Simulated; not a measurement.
Values are calculated unless marked as measured or tabulated.
The mean radii <r> (bohr) of the occupied orbitals of an atom or ion are listed with their occupations. Code: a radial shooting solver on a logarithmic mesh with Libxc functionals. Model: scalar-relativistic Kohn-Sham, exchange-only LDA, spin-polarised, spherical densities, point nucleus.

orbital  occ.      <r>
1s up       1  0.01479
1s down     1  0.01479
2s up       1  0.06202
2s down     1  0.06200
2p up       3  0.05696
2p down     3  0.05694
3s up       1   0.1560
3s down     1   0.1561
3p up       3   0.1575
3p down     3   0.1576
3d up       5   0.1415
3d down     3   0.1416

Name the element and its charge. Open shells, if any, are filled with parallel spins first.

Answer. Z = 87, francium, charge +61: Fr61+ in [Ar] 3d8. The 1s radius gives Z: for a bare nucleus <r> = (2 gamma + 1)/(2Z) with gamma = sqrt(1 - (Z/c)^2), 0.01463 bohr for Z = 87, and screening makes it slightly larger (0.01479 here). The occupations add up to 26, and the charge is Z minus that.

The run behind this took 0.16 s on one thread (processor not recorded).
